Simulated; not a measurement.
Results of a calculation; reference values are marked as such.
Valence configurations of Fm II (all share [Rn]). Level of theory: Dirac Kohn-Sham, PBE, spin-unpolarised, spherical densities, finite nucleus; open shells fill j = l - 1/2 first; Fermi nuclear charge, rms radius 5.89 fm (estimated from 0.836 A^(1/3) + 0.57 fm) (a radial shooting solver on a logarithmic mesh with Libxc functionals). Energies are relative to 5f12 7s1; eigenvalues in eV.

| valence | E (eV) | e(5f5/2) | e(5f7/2) | e(6d3/2) | e(7p1/2) | e(7s1/2) |
|---|---|---|---|---|---|---|
| 5f12 7s1 | 0.000 | -12.651 | -10.695 | - | - | -9.556 |
| 5f12 6d1 | 3.012 | -11.557 | -9.606 | -5.974 | - | - |
| 5f11 7s2 | 3.225 | -18.512 | -16.449 | - | - | -11.029 |
| 5f11 6d1 7s1 | 5.508 | -16.986 | -14.928 | -7.946 | - | -10.364 |
| 5f11 7s1 7p1 | 7.289 | -19.645 | -17.579 | - | -7.567 | -11.674 |
| 5f11 6d1 7s0.5 7p0.5 | 7.436 | -17.548 | -15.490 | -8.369 | -6.819 | -10.696 |
| 5f10 6d1 7s2 | 12.345 | -23.069 | -20.905 | -10.201 | - | -11.705 |
| 5f10.5 7s1 7p1.5 | 13.011 | -23.289 | -21.168 | - | -8.270 | -12.660 |
| 5f10 6d2 7s1 | 14.023 | -21.391 | -19.233 | -9.159 | - | -11.004 |
| 5f10 7s1 7p2 | 20.207 | -27.009 | -24.833 | - | -8.934 | -13.605 |

NIST lists [Rn] 5f12 7s1 as the ground configuration; this level of theory agrees among the configurations tried. The energies are those of spherical spin-averaged densities, not of single terms.

Timing: 10 timed runs behind this took 0.2 to 0.23 s of wall time each (median 0.21 s), on one thread (processor not recorded).
